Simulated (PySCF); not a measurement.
Species: 5-methyl-1-hexyne, C7H12.
Atom-mapped SMILES: `[CH:1]#[C:2][CH2:3][CH2:4][CH:5]([CH3:6])[CH3:7]` (hydrogens: H8 on C1; H9, H10 on C3; H11, H12 on C4; H13 on C5; H14, H15, H16 on C6; H17, H18, H19 on C7)

Geometry (PBE0-D3(BJ)/def2-SVP, Å), atoms numbered from 1 in this order:
```
atom  x, y, z in Å
C1     3.0541   -0.4523    0.8711
C2     2.2900    0.4459    0.5931
C3     1.3589    1.5167    0.2587
C4     0.2206    1.0815   -0.6707
C5    -0.6396   -0.0740   -0.1576
C6    -1.6878   -0.4495   -1.1990
C7    -1.2893    0.2346    1.1867
H8     3.7354   -1.2450    1.1177
H9     0.9484    1.9325    1.1945
H10    1.9194    2.3409   -0.2138
H11    0.6504    0.7985   -1.6460
H12   -0.4227    1.9599   -0.8568
H13    0.0294   -0.9426   -0.0176
H14   -2.3838    0.3875   -1.3774
H15   -1.2233   -0.7073   -2.1637
H16   -2.2860   -1.3140   -0.8721
H17   -1.9307    1.1301    1.1206
H18   -0.5436    0.4084    1.9772
H19   -1.9228   -0.6028    1.5174
```

The closed-shell ground state was solved at several levels (PySCF, density fitting, gas phase, non-relativistic).

```csv
level,basis functions,total energy (Eh),HOMO (eV),LUMO (eV),gap (eV),dipole (D)
B3LYP/pcJ-1,309,-273.9331,-7.38,0.77,8.15,0.58
PBE0/pcSseg-1,179,-273.5289,-7.62,1.03,8.65,0.61
B3LYP/pcSseg-1,179,-273.8847,-7.38,0.76,8.14,0.59
```

**Question.** Estimate the row for CAM-B3LYP/def2-SVPD, a basis of 236 functions; the other rows only guide the guess.

**Answer.** Total energy -273.5517 Eh, HOMO -9.01 eV, LUMO 1.28 eV, gap 10.29 eV, dipole 0.61 D.

**Question.** How far do the dipole and the HOMO energy spread over the levels?

**Answer.** The dipole runs from 0.58 to 0.61 D (mean 0.60 D) and the HOMO from -9.01 to -7.38 eV.

One conformer stands for the species.

Wall time of the runs with 19 atoms in the input: B3LYP/pcSseg-1 NMR shielding, 16 s; PBE0/pcSseg-1 NMR shielding, 21 s; B3LYP/pcJ-1 indirect spin-spin coupling, 57 s; TDDFT CAM-B3LYP/def2-SVPD, 3 min. They ran on one thread of Intel Xeon 6975P-C. The times give a sense of scale, and aren't a controlled comparison. The hosts were shared with other jobs.
